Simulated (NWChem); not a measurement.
|  | SMILES | formula | geometry optimised at |
|---|---|---|---|
| A | F[SiH3] | SiH3F | PBE-D3(BJ)/def2-SVP |
| B | [Br][Ba][Br] | BaBr2 | PBE0/def2-SVP |
| C | [SiH3][Ge][Br] | GeSiH3Br, singlet | B3LYP/6-31G* (spherical d) |
| D | [F][Al]([SH])[Cl] | AlHSClF | PBE0/def2-SVP |

Question: Rank by lowest singlet excitation energy, lowest first, as NWChem gives it at PBE0/def2-SVP, TDA; def2 core potentials past Kr. Flexible species stand in one conformer each, which need not be the lowest.

Answer: C (1.92 eV), B (4.00 eV), D (5.90 eV), A (8.31 eV)
